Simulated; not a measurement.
**A small benchmark: atomisation enthalpy at 298 K**

10 molecules with oxygen; the atomisation enthalpy at 298 K in kJ/mol, computed less measured. Shapes, held fixed at every level: PBE0-D4/def2-TZVP. Flexible molecules stand in one conformer, not always the lowest. Thermal terms are harmonic and unscaled (PBE0-D4/def2-TZVP); the spin-orbit lowering of the free atoms is taken from their spectra. Programs: an electronic-structure code. Measured values: Active Thermochemical Tables, CRC Handbook of Chemistry and Physics, NIST-JANAF tables.

Levels: A = HF/def2-SVP; B = PBE-D4/def2-TZVPP; C = B2PLYP/def2-TZVPP; D = MP2/def2-SVP.

```tsv
molecule	from tabulated heats	A	B	C	D
N2O (nitrous oxide)	1112	-774	+168	+14	-29
SiO2 (SMILES O=[Si]=O)	1254	-684	+31	-36	-101
C3O2 (carbon suboxide)	2745	-957	+236	+11	+35
SO2F2 (sulfuryl fluoride)	1693	-1110	+122	-50	-270
CH3NO (SMILES NC=O)	2286	-788	+98	-17	-105
C2H3BrO (acetyl bromide)	2639	-808	+110	-28	-76
C2H3ClO (acetyl chloride)	2700	-807	+111	-28	-77
C4H7NO (2-methyloxazoline)	5246	-1528	+179	-57	-183
C4H9NO (isobutyramide)	5834	-1623	+165	-56	-207
C5H8O2 (SMILES O=C1CCCCO1)	6206	-1701	+203	-68	-156
```

Task: Sum up the errors.

Result: 
```tsv
level	kind	mean error	mean absolute error	worst case
HF/def2-SVP	Hartree–Fock	-1078.0	1078.0	C5H8O2
PBE-D4/def2-TZVPP	GGA	+142.3	142.3	C3O2
B2PLYP/def2-TZVPP	double hybrid	-31.5	36.5	C5H8O2
MP2/def2-SVP	perturbation theory	-116.9	123.9	SO2F2
```

On this set B2PLYP/def2-TZVPP has the smallest mean absolute error and HF/def2-SVP the largest. HF/def2-SVP is too low in 10 of 10; PBE-D4/def2-TZVPP is too high in 10 of 10; B2PLYP/def2-TZVPP is too low in 8 of 10; MP2/def2-SVP is too low in 9 of 10. The heats of SO2F2 (sulfuryl fluoride), C2H3BrO (acetyl bromide) come from older tables and can be uncertain by 10 kJ/mol or more. Heats of the atoms come from ATcT where it has them. The levels differ in basis as well as in method. The tabulated value of SiO2 is in doubt (older tables, estimates, or at odds with other calculations) and kept here. Over the 9 molecules whose values aren't doubted the mean absolute errors are A 1121.8; B 154.7; C 36.6; D 126.4. For HF/def2-SVP the error tends to grow with the atomisation enthalpy. Hartree–Fock lacks correlation and underbinds. Correlated wave functions converge slowly with the basis. Relativity is left out for Br. Outer-core shells of Br are correlated, in sets that cover them unevenly. The set is small.

Timing: 40 timed runs behind this (inputs of 3 to 15 atoms) needed 0.25 s to 3.5 min of wall time each (median 2.8 s), on 2 to 4 threads of various AMD EPYC, Arm Neoverse and Intel Xeon processors (where recorded), plus one NVIDIA H100 GPU for 8 of the runs. Among them: PBE-D4/def2-TZVPP single point (10 runs), 0.35 to 6 s each on 2 to 4 threads, plus one NVIDIA H100 GPU for 2 of the runs; PBE0-D4/def2-TZVP vibrational analysis (10 runs), 7 s to 3.5 min each on 2 to 4 threads, plus one NVIDIA H100 GPU for 2 of the runs. Launch command of the longest: `dft run in.yaml --threads 4 --pin off --events-out ev --progress --plain --max-ram 10444MiB`. Each time covers all that its run computed. Some hosts and some GPUs were shared, so the times are rough. The program was a development build.
